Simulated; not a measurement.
The gradient vanishes at this geometry of Cl2F3Si (charge -1), reached from a start meant as [SiF3Cl2]−, here in pieces ClF3Si + Cl (point group C2v).

```xyz
6

Si     0.5414     0.6951     0.0000
F      1.8876    -0.2680     0.0000
F      1.5547     2.0025     0.0000
F     -0.7270     1.7586     0.0000
Cl    -2.5116    -3.2249     0.0000
Cl    -0.7450    -0.9633     0.0000
```
Charge -1, spin multiplicity 1.

### Question
Is this stationary point a minimum or a saddle point for PBE-D3(BJ)/def2-TZVPD, restricted? Give the evidence from the Hessian.

### Answer
First-order saddle, 184i cm⁻¹. Modes (cm⁻¹): 184i, 27, 60, 117, 293, 295, 342, 433, 449, 573, 780, 845. The lowest imaginary mode moves mainly F2, F4, F3, Cl6. Stepping along it and relaxing lowers the energy by 221.5 kJ/mol: the bonds are kept (pieces ClF3Si + Cl), in a shape that is tetrahedral (that point against this one: Cl–Si 2.00 against 2.10 Å; F–Si 1.60 against 1.65/1.66 Å; sorted bond angles differing by up to 70°), and the point group is then C3v (minimum of the loosely bound pieces). The finite-difference Hessian keeps the D3 coordination weights fixed. Another start of this set ends 88.2 kJ/mol lower than the final point (trigonal bipyramidal, trans Cl/Cl; D3h). Which piece holds the charge is not read from the run. At the end point: Distances between the pieces and their soft modes are only loosely converged.
